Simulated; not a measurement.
Kinetic energies: the exact non-interacting value of the Kohn-Sham orbitals and orbital-free approximations, in hartree. Species: Sn4+ [Kr] 4d10; Cm3+ [Rn] 5f7. Calculated with a radial shooting solver on a logarithmic mesh with Libxc functionals: non-relativistic Kohn-Sham, exchange-only PBE, spin-polarised, spherical densities, point nucleus. Every spin shell is full or empty, so the densities are truly spherical. Functionals are evaluated on that one density, not self-consistently.

functional         Sn4+     Cm3+
exact           6018.99  28389.9
Thomas-Fermi     5700.6    27159
von Weizsacker   2503.2   9452.5
TF + vW          8203.8    36611
TF + vW/9        5978.7    28209
LC94             6023.5    28402
revAPBEK         6037.4    28443
Perdew 92        5979.3    28211
Pearson          5963.9    28171
LKT              7175.8    32613
PG1              6928.3    31677
DePristo-Kress   6013.7    28337
Ernzerhof        5995.7    28263

Timing: of two timed runs behind this, the shorter took 0.28 s of wall time and the longer 0.45 s, on one thread (processor not recorded).
